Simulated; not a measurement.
Input (RI-MP2/aug-cc-pVTZ): A basis named .json is the Basis Set Exchange file of that set.

Input:
```yaml
crystal:
  periodic: [false, false, false]
  atoms:
    - {symbol: C, position_ang: [-0.00000000, -0.00000000, -0.69355328]}
    - {symbol: F, position_ang: [0.00000000, 0.00000000, 0.46236885]}
basis:
  gaussian:
    orbitals: aug-cc-pVTZ
    fitting: {mean_field: def2-universal-jkfit, correlation: aug-cc-pVTZ-RIFIT.json}
total_charge: 1
magnetization: {spin_polarized: false}
correlation: {method: mp2, electrons: outside_noble_gas}
```

End of the output:

```
WARN dft: RAYON_NUM_THREADS=1 ignored (pool sized by the plan → 1); use --threads N
Functional definition: HF
integrals: 0.01 GiB planned
152 factors; integrals over basis functions are off by at most 8.8e-1 eV
212 factors; integrals over basis functions are off by at most 5.2e-1 eV
mean field: 0.10 GiB planned
mean field evaluation 1: about -3720.5183 eV, gradient 5.9e1 eV
mean field evaluation 2: about -3722.2009 eV, gradient 4.9e1 eV
mean field evaluation 4: about -3725.2669 eV, gradient 5.5e-1 eV
mean field evaluation 8: about -3725.2684 eV, gradient 4.9e-7 eV
mean field -3725.26841611 eV, -136.9010892143 hartree, gradient 4.9e-7 eV, S^2 0.000000; 0 other end points of the search recorded, 0 dependent functions left out
2 core orbitals not correlated
reference -3725.26841611 eV, -136.9010892143 hartree; 5, 5 occupied and 85, 85 virtual orbitals, 212 factors
second order -9.65192098 eV of doubles, -0.00000000 eV of singles
Total energy: -3734.92033709 eV, -137.2557907682 hartree
```
